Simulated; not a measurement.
All-electron atom: Md2+ in [Xe] 4f14 5d10 5f13 6p6 7s2 (not the ground configuration). Calculated with a radial shooting solver on a logarithmic mesh with Libxc functionals: non-relativistic Kohn-Sham, r2SCAN, spin-unpolarised, spherical densities, point nucleus; meta-GGA in the generalised Kohn-Sham scheme; relativity is left out, which matters for an element this heavy. Some entries of the table are withheld. Estimate them.

orbital  occ.  eigenvalue (eV)  <r> (bohr)  <r^2> (bohr^2)
1s          2        -122078.1     0.01496       0.0002991
2s          2        -21627.42     0.06240        0.004559
2p          6        -20984.83     0.05257             (1)
3s          2        -5642.265      0.1542         0.02706
3p          6        -5322.048      0.1459         0.02458
3d         10        -4724.356      0.1260         0.01845
4s          2        -1512.023      0.3230          0.1173
4p          6        -1358.460         (2)          0.1167
4d         10        -1071.298      0.3143          0.1132
4f         14        -670.7600      0.2954          0.1009
5s          2        -350.1179      0.6532          0.4760
5p          6        -286.8814      0.6755          0.5113
5d         10              (3)      0.7345          0.6116
6s          0         -64.4111       1.462           2.381
6p          6         -46.4369       1.622           2.947
5f         13         -40.6541      0.9677           1.116
6d          0              (4)       2.227           5.683
7s          2              (5)       3.459           13.23
7p          0         -12.5923       3.892           16.76
6f          0          -4.5047       4.594           24.01

Answer. 
(1) 2p <r^2> (bohr^2): 0.003340
(2) 4p <r> (bohr): 0.3211
(3) 5d eigenvalue (eV): -174.3748
(4) 6d eigenvalue (eV): -20.4148
(5) 7s eigenvalue (eV): -16.7923

Cost: the calculation behind this needed 0.2 s of wall time on one thread (processor not recorded).
